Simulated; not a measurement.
One geometry of Al(CH2SiH3)3 (C₃H₁₅AlSi₃), several levels of theory.

```yaml
crystal:
  periodic: [false, false, false]
  atoms:
    - {symbol: Al, position_ang: [-0.017911, -0.090800, 0.340103]}
    - {symbol: C, position_ang: [1.937541, -0.080244, 0.324905]}
    - {symbol: Si, position_ang: [2.679687, 0.358314, -1.339560]}
    - {symbol: H, position_ang: [2.296594, 0.671911, 1.051420]}
    - {symbol: H, position_ang: [2.331509, -1.063331, 0.636167]}
    - {symbol: H, position_ang: [2.223829, -0.607258, -2.391452]}
    - {symbol: H, position_ang: [2.228323, 1.723927, -1.761421]}
    - {symbol: H, position_ang: [4.177107, 0.353177, -1.332686]}
    - {symbol: C, position_ang: [-0.984116, 1.609334, 0.320996]}
    - {symbol: Si, position_ang: [-1.363584, 2.295270, 2.021668]}
    - {symbol: H, position_ang: [-0.387721, 2.363256, -0.223592]}
    - {symbol: H, position_ang: [-1.941407, 1.483567, -0.215979]}
    - {symbol: H, position_ang: [-2.196920, 1.324241, 2.803011]}
    - {symbol: H, position_ang: [-0.095310, 2.509962, 2.791995]}
    - {symbol: H, position_ang: [-2.099403, 3.598477, 1.983009]}
    - {symbol: C, position_ang: [-1.010359, -1.775035, 0.328526]}
    - {symbol: Si, position_ang: [-1.274082, -2.487839, -1.385433]}
    - {symbol: H, position_ang: [-0.475725, -2.533347, 0.928078]}
    - {symbol: H, position_ang: [-2.002572, -1.619211, 0.788390]}
    - {symbol: H, position_ang: [-1.974438, -1.492734, -2.261217]}
    - {symbol: H, position_ang: [0.041423, -2.800011, -2.029744]}
    - {symbol: H, position_ang: [-2.092456, -3.741644, -1.377203]}
basis:
  gaussian: {orbitals: def2-TZVP, initial_orbitals: start.molden}
hamiltonian: {xc: {name: revPBE}, dispersion: d4}
scf: {omitted_lower_state_checks: [starts]}
output: {orbitals: {seedname: orbitals}}
```

The file start.molden holds the orbitals of an earlier run on this structure, at another level or in another basis.

```sh
$ dft run in.yaml --threads 4 --pin off --events-out ev --progress --plain --max-ram 4787MiB
```

Output, abridged:

```
Functional definition: revPBE
2215 factors; their error is unknown
mean field evaluation 1: about -33580.6305 eV, gradient 1.2e1 eV
mean field evaluation 2: about -33580.7542 eV, gradient 1.5e-1 eV
mean field evaluation 4: about -33580.7147 eV, gradient 3.3e-4 eV
mean field -33580.71473396 eV, -1234.0685046470 hartree, gradient 1.5e-5 eV, S^2 0.000000; 0 other end points of the search recorded, 0 dependent functions left out
reference -33580.71482177 eV, -1234.0685078742 hartree; 44, 44 occupied and 287, 287 virtual orbitals, 2215 factors
Total energy: -33582.23623122 eV, -1234.1244186400 hartree
Checks for a lower state left out: starts
```

It took 6 s on 4 threads of Arm Neoverse V2 on a shared host.

As the first input, with `hamiltonian: {xc: {name: B3LYP}, dispersion: d4}`, `output: {forces: true, orbitals: {seedname: orbitals}}` (abridged; 16 s):

```
Functional definition: B3LYP
mean field -33591.14919856 eV, -1234.4519641483 hartree, gradient 1.2e-5 eV, S^2 0.000000
Total energy: -33592.07225521 eV, -1234.4858858545 hartree
Atom 0 force     0.002459    -0.001249     0.014419 eV/Å
Atom 1 force     0.192720    -0.029814     0.146413 eV/Å
Atom 2 force     0.065270     0.033811    -0.140355 eV/Å
Atom 3 force    -0.091786    -0.215832    -0.183072 eV/Å
Atom 4 force    -0.105255     0.277483    -0.070520 eV/Å
Atom 5 force     0.063515     0.145748     0.170403 eV/Å
Atom 6 force     0.066370    -0.206705     0.070132 eV/Å
Atom 7 force    -0.222492     0.000409    -0.003003 eV/Å
Atom 8 force    -0.095264     0.167589    -0.159405 eV/Å
Atom 9 force    -0.032469     0.060463     0.133644 eV/Å
Atom 10 force    -0.175988    -0.210217     0.135776 eV/Å
Atom 11 force     0.268105     0.043111     0.133024 eV/Å
Atom 12 force     0.124675     0.138560    -0.122803 eV/Å
Atom 13 force    -0.184431    -0.034866    -0.120590 eV/Å
Atom 14 force     0.108708    -0.191230     0.008036 eV/Å
Atom 15 force    -0.111585    -0.166927     0.146332 eV/Å
Atom 16 force    -0.018233    -0.062975    -0.141944 eV/Å
Atom 17 force    -0.157199     0.210995    -0.149667 eV/Å
Atom 18 force     0.276153    -0.050444    -0.109972 eV/Å
Atom 19 force     0.102258    -0.140660     0.137599 eV/Å
Atom 20 force    -0.194810     0.048374     0.108144 eV/Å
Atom 21 force     0.119280     0.184379    -0.002591 eV/Å
Dipole moment:    -0.006770    -0.056945     0.186516 e Å
Checks for a lower state left out: starts
```

As the first input, with `gaussian: {orbitals: def2-SVP, initial_orbitals: start.molden}`, `hamiltonian: {xc: pbe, dispersion: d4}` (abridged; 3 s):

```
Functional definition: PBE
mean field -33552.69856418 eV, -1233.0389293977 hartree, gradient 8.7e-6 eV, S^2 0.000000
Total energy: -33553.27838185 eV, -1233.0602373041 hartree
Checks for a lower state left out: starts
```

The first input with `hamiltonian: {xc: pbe}`, `correlation: {method: rpa}` and without the key `output` (abridged; 16 s):

```
Functional definition: PBE
mean field -33567.02044574 eV, -1233.5652488373 hartree, gradient 2.0e-6 eV, S^2 0.000000
23 core orbitals not correlated: weight in the atoms' cores, before any rotation towards them, 1.000 or more for the frozen orbitals, at most 0.000 for the correlated occupied ones
Total energy: -33546.51284213 eV, -1232.8116083051 hartree
Checks for a lower state left out: starts
```

The first input with `hamiltonian: {xc: lda}` (abridged; 3.5 s):

```
Functional definition: SPW92
mean field -33431.88682823 eV, -1228.5991799908 hartree, gradient 1.5e-5 eV, S^2 0.000000
Total energy: -33431.88689320 eV, -1228.5991823783 hartree
Checks for a lower state left out: starts
```

The first input with `correlation: {method: mp2}` and without the key `hamiltonian` (abridged; 10 s):

```
Functional definition: HF
mean field -33501.60813952 eV, -1231.1613909216 hartree, gradient 2.3e-6 eV, S^2 0.000000
23 core orbitals not correlated: weight in the atoms' cores, before any rotation towards them, 1.000 or more for the frozen orbitals, at most 0.000 for the correlated occupied ones
second order -25.80572277 eV of doubles, -0.00000000 eV of singles
Total energy: -33527.41386229 eV, -1232.1097337417 hartree
Checks for a lower state left out: starts
```

First input, but with `hamiltonian: {xc: pbe0, dispersion: d4}` (abridged; 12 s):

```
Functional definition: PBE0
mean field -33570.99050283 eV, -1233.7111457443 hartree, gradient 1.3e-5 eV, S^2 0.000000
Total energy: -33571.49685915 eV, -1233.7297539957 hartree
Checks for a lower state left out: starts
```

Geometry: PBE0-D4/def2-SVP.

B3LYP takes the VWN-RPA correlation. Correlated methods freeze 23 core orbitals.
